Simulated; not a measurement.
Two isomers of C2H9AlOSi: A = `C[SiH2][AlH][CH2]O`, B = `C[C](O)([AlH2])[SiH3]`.

Computed with an electronic-structure code on PBE0-D4/def2-TZVP structures; ΔE is electronic, products minus reactants. CCSD(T)/CBS is the MP2 limit (def2-TZVPP, def2-QZVPP) plus CCSD(T) − MP2 in def2-TZVPP, frozen cores. DFT in def2-TZVPP. B3LYP here is the variant with VWN-RPA as its local correlation; programs differ in this. One conformer a species, not always the lowest.

Problem. Which isomer does CCSD(T)/CBS put lower? Give the gap. (An estimate is asked.)

Solution. Computed: A, by 51.8 kJ/mol.

Problem. Give E(B) − E(A) in kJ/mol with PBE0-D4, B3LYP, CCSD(T)/def2-TZVPP, PBE-D4, MP2/def2-TZVPP, r2SCAN-D4, CCSD/def2-TZVPP. (Estimate.)

Solution. The program gave: PBE0-D4 60.5, B3LYP 61.0, CCSD(T)/def2-TZVPP 51.5, PBE-D4 58.8, MP2/def2-TZVPP 45.3, r2SCAN-D4 54.6, CCSD/def2-TZVPP 54.3. None reverses the order clearly.

Largest T1 diagnostic: 0.012.

In def2-TZVPP, CCSD(T) changes the Hartree–Fock value by −8.2 kJ/mol (the triples alone add −2.8 kJ/mol) and MP2 changes it by −14.3 kJ/mol. The D4 term adds −8.8 kJ/mol with B3LYP and −4.3 kJ/mol with PBE0; it sums over pairs of atoms, weighted by their polarisabilities, and B3LYP, whose exchange is more repulsive, gets the larger term.

Wall times of runs on species here (14 atoms): PBE-D4/def2-TZVPP single point (2 runs), 3 to 3.4 s each; CCSD(T)/def2-TZVPP single point (2 runs), 11 to 15 min each. They ran on 4 threads of Arm Neoverse V1 or Arm Neoverse V2. The hosts were shared, so the times are rough. The program was a development build.
